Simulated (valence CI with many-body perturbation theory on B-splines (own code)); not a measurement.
**E1 transitions of Db XXIV**

Level of theory: configuration interaction combined with many-body perturbation theory (CI+MBPT): four valence electrons over a frozen Dirac-Fock core [Xe] 4f14 5d10, a basis of 8 s, 8 p, 9 d, 9 f, 6 g, 3 h, 2 i functions for each j, with the one-electron correlation potential Σ1, the two-electron term Σ2, the three-electron term Σ3, Breit, model QED; selected CI, second order for the rest (own B-spline code, finite nucleus).

No measured levels were compared; by estimate terms of the open shell hold to a few per cent of their energy, and close levels can change places; configurations with another count of f electrons can be misplaced by thousands of cm⁻¹. Core correlation moves these levels by up to 19000 cm⁻¹, and in measured spectra 5 to 20 % of such shifts remained as error; rates that hang on mixing are uncertain with them. The start configuration was taken from a lighter ion of the sequence.

Lines 101 to 150 of 198 in falling wavelength, among levels below 181810 cm⁻¹, chosen from the strongest by gf and those to the six lowest levels. Wavelengths and rates use the calculated energies, so an error of 2000 cm⁻¹ moves a line at 1107 Å by 2.2 % and its rate by three times that or more. Electric multipoles are in the length gauge, E1 and E2 with the static RPA response of the core. Weak lines are less certain than strong ones. Lines between different terms over intervals too small for the method are left out, as are lines whose strength nearly cancels. The highest levels of a list are the least certain.

Levels are named by their leading jj configuration (3d3/2^4 stands for four electrons in 3d with j = 3/2), which in mixed levels can hold well under half, so a name can repeat and another be missing. Letters in brackets count levels of one name in rising energy.

```tsv
λ vac (Å)	Upper	Lower	A (s⁻¹)	log gf	Branch %
1107	(5f5/2^2 5f7/2 6s) J=3 [c]	(5f5/2 5f7/2 6s^2) J=4	3.02e+04	-4.41	12.2
1094	(5f5/2 5f7/2^2 6s) J=7 [c]	(5f7/2^2 6s^2) J=6	1.89e+05	-3.29	20.8
1088	(5f5/2 5f7/2^2 6s) J=2 [a]	(5f5/2 5f7/2 6s^2) J=1	4.98e+05	-3.35	74.2
1085	(5f5/2^2 5f7/2 6s) J=4 [c]	(5f5/2 5f7/2 6s^2) J=5	8.20e+01	-6.88	0.1
1072	(5f5/2 5f7/2^2 6s) J=6 [a]	(5f5/2 5f7/2 6s^2) J=6	4.75e+03	-4.97	54.3
1070	(5f5/2^3 6s) J=3	(5f5/2^2 6s^2) J=2	8.81e+04	-3.98	91.0
1068	(5f5/2^2 5f7/2 6s) J=1 [b]	(5f5/2^2 6s^2) J=0	8.01e+04	-4.39	25.4
1068	(5f5/2^2 5f7/2 6s) J=2 [c]	(5f5/2 5f7/2 6s^2) J=3	2.09e+05	-3.75	74.7
1058	(5f5/2^2 5f7/2 6s) J=5 [c]	(5f5/2 5f7/2 6s^2) J=4	4.80e+03	-5.05	1.0
1034	(5f5/2^4) J=4	(5f5/2^3 6s) J=5	6.91e+03	-5.00	9.1
1021	(5f5/2 5f7/2^2 6s) J=1 [a]	(5f5/2 5f7/2 6s^2) J=1	1.96e+04	-5.04	2.8
998.6	(5f5/2^2 5f7/2 6s) J=3 [d]	(5f5/2 5f7/2 6s^2) J=3	2.42e+04	-4.60	8.1
998.4	(5f5/2 5f7/2^2 6s) J=0	(5f5/2 5f7/2 6s^2) J=1	4.52e+05	-4.17	99.8
997.2	(5f5/2^2 5f7/2 6s) J=3 [d]	(5f5/2 5f7/2 6s^2) J=4	7.34e+03	-5.12	2.5
991.1	(5f5/2 5f7/2^2 6s) J=2 [a]	(5f5/2 5f7/2 6s^2) J=2	4.02e+04	-4.53	6.0
989.9	(5f5/2 5f7/2^2 6s) J=3 [a]	(5f5/2 5f7/2 6s^2) J=2	6.55e+04	-4.17	11.1
981.9	(5f5/2^2 5f7/2 6s) J=5 [c]	(5f5/2 5f7/2 6s^2) J=5	2.24e+05	-3.45	48.1
976.8	(5f5/2^2 5f7/2 6s) J=6 [c]	(5f5/2 5f7/2 6s^2) J=5	2.43e+05	-3.34	52.0
976.6	(5f5/2^2 5f7/2 6s) J=1 [c]	(5f5/2^2 6s^2) J=0	1.49e+05	-4.20	9.0
970.0	(5f5/2^2 5f7/2 6s) J=5 [d]	(5f5/2 5f7/2 6s^2) J=4	1.27e+04	-4.71	2.9
960.6	(5f5/2^2 5f7/2 6s) J=2 [a]	(5f5/2^2 6s^2) J=2	4.83e+04	-4.48	43.5
955.4	(5f5/2^2 5f7/2 6s) J=2 [d]	(5f5/2 5f7/2 6s^2) J=3	7.74e+04	-4.28	36.6
951.2	(5f5/2^2 5f7/2 6s) J=3 [a]	(5f5/2^2 6s^2) J=2	8.35e+04	-4.10	85.9
947.6	(5f5/2^2 5f7/2 6s) J=5 [a]	(5f5/2^2 6s^2) J=4	1.64e+03	-5.61	4.0
943.7	(5f5/2^3 6s) J=3	(5f5/2^2 6s^2) J=4	1.50e+00	-8.85	0.0
934.9	(5f5/2 5f7/2^2 6s) J=1 [a]	(5f5/2 5f7/2 6s^2) J=2	1.75e+05	-4.16	24.7
933.7	(5f5/2^4) J=4	(5f5/2^3 6s) J=4	3.36e+04	-4.40	44.3
928.7	(5f5/2 5f7/2^2 6s) J=1 [b]	(5f5/2 5f7/2 6s^2) J=1	7.60e+04	-4.53	8.3
921.0	(5f5/2^2 5f7/2 6s) J=4 [d]	(5f5/2 5f7/2 6s^2) J=3	2.15e+04	-4.61	3.2
919.8	(5f5/2^2 5f7/2 6s) J=4 [d]	(5f5/2 5f7/2 6s^2) J=4	1.92e+04	-4.66	2.9
915.5	(5f5/2 5f7/2^2 6s) J=5 [b]	(5f5/2 5f7/2 6s^2) J=6	4.14e+04	-4.24	13.0
905.6	(5f5/2 5f7/2^2 6s) J=3 [b]	(5f5/2 5f7/2 6s^2) J=2	5.77e+04	-4.30	12.9
905.3	(5f5/2^2 5f7/2 6s) J=5 [d]	(5f5/2 5f7/2 6s^2) J=5	1.83e+04	-4.61	4.1
895.3	(5f5/2 5f7/2^2 6s) J=5 [a]	(5f5/2 5f7/2 6s^2) J=4	6.95e+03	-5.04	3.9
880.5	(5f5/2 5f7/2^2 6s) J=6 [c]	(5f5/2 5f7/2 6s^2) J=6	7.85e+04	-3.93	10.5
879.7	(5f5/2 5f7/2^2 6s) J=4 [a]	(5f5/2 5f7/2 6s^2) J=3	2.08e+05	-3.66	68.9
878.5	(5f5/2 5f7/2^2 6s) J=4 [a]	(5f5/2 5f7/2 6s^2) J=4	3.93e+04	-4.39	13.0
871.2	(5f5/2^2 5f7/2 6s) J=4 [a]	(5f5/2^2 6s^2) J=4	6.00e+04	-4.21	51.8
869.8	(5f5/2^2 5f7/2 6s) J=1 [a]	(5f5/2^2 6s^2) J=2	3.24e+05	-3.96	73.5
867.3	(5f5/2 5f7/2^2 6s) J=2 [b]	(5f5/2 5f7/2 6s^2) J=2	5.51e+05	-3.51	49.2
862.8	(5f5/2 5f7/2^2 6s) J=6 [a]	(5f5/2 5f7/2 6s^2) J=5	1.73e+03	-5.60	19.8
861.5	(5f5/2^2 5f7/2 6s) J=4 [d]	(5f5/2 5f7/2 6s^2) J=5	1.78e+05	-3.75	26.5
858.2	(5f5/2^2 5f7/2 6s) J=2 [b]	(5f5/2^2 6s^2) J=2	4.10e+05	-3.65	91.6
857.1	(5f5/2 5f7/2^2 6s) J=1 [b]	(5f5/2 5f7/2 6s^2) J=2	2.51e+05	-4.08	27.5
850.0	(5f5/2^2 5f7/2 6s) J=3 [a]	(5f5/2^2 6s^2) J=4	1.38e+03	-5.98	1.4
841.2	(5f5/2^2 5f7/2 6s) J=3 [b]	(5f5/2^2 6s^2) J=2	3.52e+02	-6.58	0.2
840.0	(5f5/2 5f7/2^2 6s) J=5 [a]	(5f5/2 5f7/2 6s^2) J=5	1.10e+05	-3.89	61.1
837.3	(5f5/2 5f7/2^2 6s) J=2 [a]	(5f5/2 5f7/2 6s^2) J=3	1.28e+05	-4.17	19.1
836.5	(5f5/2 5f7/2^2 6s) J=3 [a]	(5f5/2 5f7/2 6s^2) J=3	7.97e+04	-4.23	13.5
835.5	(5f5/2 5f7/2^2 6s) J=3 [a]	(5f5/2 5f7/2 6s^2) J=4	2.08e+02	-6.82	0.0
```

The run behind this took 7.5 min of wall time on one thread of Arm Neoverse V1. The host was shared with other jobs, which can slow a run.
